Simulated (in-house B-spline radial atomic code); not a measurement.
Ionisation energies along the 54-electron series, configuration [Kr] 4d10 4f8, as differences of self-consistent energies. Dirac energy differences include first-order Breit, QED and recoil terms. NIST's values go from ground level to ground level; the uncertainty of those that are theory runs from under 0.1 % in few-electron ions to several per cent in heavy many-electron ones. Computed with an all-electron radial atomic-structure program (B-spline basis): Dirac-Hartree-Fock, average of the configuration, finite nuclei.

```json
{"ion": "Tm15+", "configuration after": "[Kr] 4d10 4f7", "ionisation energy (eV)": "329.2", "IE/(q+1)² (eV)": "1.286", "Breit and QED recoil part (eV)": "0.083446", "tabulated value (eV)": "352", "tabulated kind": "tabulated theory", "computed minus tabulated (eV)": "-22.8"}
{"ion": "Yb16+", "configuration after": "[Kr] 4d10 4f7", "ionisation energy (eV)": "368.8", "IE/(q+1)² (eV)": "1.2762", "Breit and QED recoil part (eV)": "0.084398", "tabulated value (eV)": "396", "tabulated kind": "tabulated theory", "computed minus tabulated (eV)": "-27.2"}
{"ion": "Lu17+", "configuration after": "[Kr] 4d10 4f7", "ionisation energy (eV)": "410.3", "IE/(q+1)² (eV)": "1.2664", "Breit and QED recoil part (eV)": "0.0841", "tabulated value (eV)": "438", "tabulated kind": "tabulated theory", "computed minus tabulated (eV)": "-27.7"}
{"ion": "Hf18+", "configuration after": "[Kr] 4d10 4f7", "ionisation energy (eV)": "453.7", "IE/(q+1)² (eV)": "1.2567", "Breit and QED recoil part (eV)": "0.082527", "tabulated value (eV)": "481", "tabulated kind": "tabulated theory", "computed minus tabulated (eV)": "-27.3"}
{"ion": "Ta19+", "configuration after": "[Kr] 4d10 4f7", "ionisation energy (eV)": "498.8", "IE/(q+1)² (eV)": "1.2471", "Breit and QED recoil part (eV)": "0.079661", "tabulated value (eV)": "530", "tabulated kind": "tabulated theory", "computed minus tabulated (eV)": "-31.2"}
{"ion": "W20+", "configuration after": "[Kr] 4d10 4f7", "ionisation energy (eV)": "?", "IE/(q+1)² (eV)": "?", "Breit and QED recoil part (eV)": "?", "tabulated value (eV)": "?", "tabulated kind": "semi-empirical", "computed minus tabulated (eV)": "?"}
{"ion": "Re21+", "configuration after": "[Kr] 4d10 4f7", "ionisation energy (eV)": "594.6", "IE/(q+1)² (eV)": "1.2286", "Breit and QED recoil part (eV)": "0.069933", "tabulated value (eV)": "620", "tabulated kind": "tabulated theory", "computed minus tabulated (eV)": "-25.4"}
{"ion": "Os22+", "configuration after": "[Kr] 4d10 4f7", "ionisation energy (eV)": "645.2", "IE/(q+1)² (eV)": "1.2197", "Breit and QED recoil part (eV)": "0.063005", "tabulated value (eV)": "670", "tabulated kind": "tabulated theory", "computed minus tabulated (eV)": "-24.8"}
{"ion": "Ir23+", "configuration after": "[Kr] 4d10 4f7", "ionisation energy (eV)": "697.6", "IE/(q+1)² (eV)": "1.2111", "Breit and QED recoil part (eV)": "0.054664", "tabulated value (eV)": "720", "tabulated kind": "tabulated theory", "computed minus tabulated (eV)": "-22.4"}
{"ion": "Pt24+", "configuration after": "[Kr] 4d10 4f7", "ionisation energy (eV)": "751.8", "IE/(q+1)² (eV)": "1.2028", "Breit and QED recoil part (eV)": "0.044869", "tabulated value (eV)": "760", "tabulated kind": "tabulated theory", "computed minus tabulated (eV)": "-8.2"}
{"ion": "Au25+", "configuration after": "[Kr] 4d10 4f7", "ionisation energy (eV)": "807.7", "IE/(q+1)² (eV)": "1.1948", "Breit and QED recoil part (eV)": "0.033589", "tabulated value (eV)": "820", "tabulated kind": "tabulated theory", "computed minus tabulated (eV)": "-12.3"}
{"ion": "Hg26+", "configuration after": "[Kr] 4d10 4f7", "ionisation energy (eV)": "?", "IE/(q+1)² (eV)": "?", "Breit and QED recoil part (eV)": "?", "tabulated value (eV)": "?", "tabulated kind": "tabulated theory", "computed minus tabulated (eV)": "?"}
{"ion": "Tl27+", "configuration after": "[Kr] 4d10 4f7", "ionisation energy (eV)": "924.8", "IE/(q+1)² (eV)": "1.1796", "Breit and QED recoil part (eV)": "0.0064212", "tabulated value (eV)": "930", "tabulated kind": "tabulated theory", "computed minus tabulated (eV)": "-5.2"}
{"ion": "Pb28+", "configuration after": "[Kr] 4d10 4f7", "ionisation energy (eV)": "986.0", "IE/(q+1)² (eV)": "1.1724", "Breit and QED recoil part (eV)": "-0.0095434", "tabulated value (eV)": "990", "tabulated kind": "tabulated theory", "computed minus tabulated (eV)": "-4.0"}
{"ion": "Bi29+", "configuration after": "[Kr] 4d10 4f7", "ionisation energy (eV)": "1048.9", "IE/(q+1)² (eV)": "1.1655", "Breit and QED recoil part (eV)": "-0.027147", "tabulated value (eV)": "1060", "tabulated kind": "tabulated theory", "computed minus tabulated (eV)": "-11.1"}
{"ion": "Po30+", "configuration after": "[Kr] 4d10 4f7", "ionisation energy (eV)": "1113.6", "IE/(q+1)² (eV)": "1.1588", "Breit and QED recoil part (eV)": "-0.046432", "tabulated value (eV)": "1120", "tabulated kind": "tabulated theory", "computed minus tabulated (eV)": "-6.4"}
{"ion": "At31+", "configuration after": "[Kr] 4d10 4f7", "ionisation energy (eV)": "1180.0", "IE/(q+1)² (eV)": "1.1524", "Breit and QED recoil part (eV)": "-0.067424", "tabulated value (eV)": "1180", "tabulated kind": "tabulated theory", "computed minus tabulated (eV)": "0.0"}
{"ion": "Rn32+", "configuration after": "[Kr] 4d10 4f7", "ionisation energy (eV)": "1248.2", "IE/(q+1)² (eV)": "1.1462", "Breit and QED recoil part (eV)": "-0.090197", "tabulated value (eV)": "1250", "tabulated kind": "tabulated theory", "computed minus tabulated (eV)": "-1.8"}
{"ion": "Fr33+", "configuration after": "[Kr] 4d10 4f7", "ionisation energy (eV)": "?", "IE/(q+1)² (eV)": "?", "Breit and QED recoil part (eV)": "?", "tabulated value (eV)": "?", "tabulated kind": "tabulated theory", "computed minus tabulated (eV)": "?"}
{"ion": "Ra34+", "configuration after": "[Kr] 4d10 4f7", "ionisation energy (eV)": "1389.7", "IE/(q+1)² (eV)": "1.1344", "Breit and QED recoil part (eV)": "-0.14116", "tabulated value (eV)": "1390", "tabulated kind": "tabulated theory", "computed minus tabulated (eV)": "-0.3"}
{"ion": "Ac35+", "configuration after": "[Kr] 4d10 4f7", "ionisation energy (eV)": "1463.0", "IE/(q+1)² (eV)": "1.1289", "Breit and QED recoil part (eV)": "-0.16942", "tabulated value (eV)": "1460", "tabulated kind": "tabulated theory", "computed minus tabulated (eV)": "3.0"}
{"ion": "Th36+", "configuration after": "[Kr] 4d10 4f7", "ionisation energy (eV)": "1538.1", "IE/(q+1)² (eV)": "1.1235", "Breit and QED recoil part (eV)": "-0.19964", "tabulated value (eV)": "1530", "tabulated kind": "tabulated theory", "computed minus tabulated (eV)": "8.1"}
{"ion": "Pa37+", "configuration after": "[Kr] 4d10 4f7", "ionisation energy (eV)": "1614.9", "IE/(q+1)² (eV)": "1.1184", "Breit and QED recoil part (eV)": "-0.23178", "tabulated value (eV)": "1600", "tabulated kind": "tabulated theory", "computed minus tabulated (eV)": "14.9"}
{"ion": "U38+", "configuration after": "[Kr] 4d10 4f7", "ionisation energy (eV)": "1693.4", "IE/(q+1)² (eV)": "1.1134", "Breit and QED recoil part (eV)": "-0.26601", "tabulated value (eV)": "1670", "tabulated kind": "tabulated theory", "computed minus tabulated (eV)": "23.4"}
```

**Question.** Fill in the row of W20+.

**Answer.** ionisation energy (eV): 545.8; IE/(q+1)² (eV): 1.2377; Breit and QED recoil part (eV): 0.075475; tabulated value (eV): 543.4; computed minus tabulated (eV): 2.4.

**Question.** Fill in the row of Hg26+.

**Answer.** ionisation energy (eV): 865.4; IE/(q+1)² (eV): 1.1871; Breit and QED recoil part (eV): 0.020785; tabulated value (eV): 880; computed minus tabulated (eV): -14.6.

**Question.** Fill in the row of Fr33+.

**Answer.** ionisation energy (eV): 1318.1; IE/(q+1)² (eV): 1.1402; Breit and QED recoil part (eV): -0.11475; tabulated value (eV): 1320; computed minus tabulated (eV): -1.9.

Where a p, d or f electron is removed, the computed value is a mean over both j, so part of the spin-orbit splitting enters the gap to the tabulated one, beside averaging over terms, missing correlation and the tabulated value's own uncertainty.

Timing: 48 timed runs behind this took 0.73 to 2.1 s of wall time each (median 0.99 s), on one thread (processor not recorded).
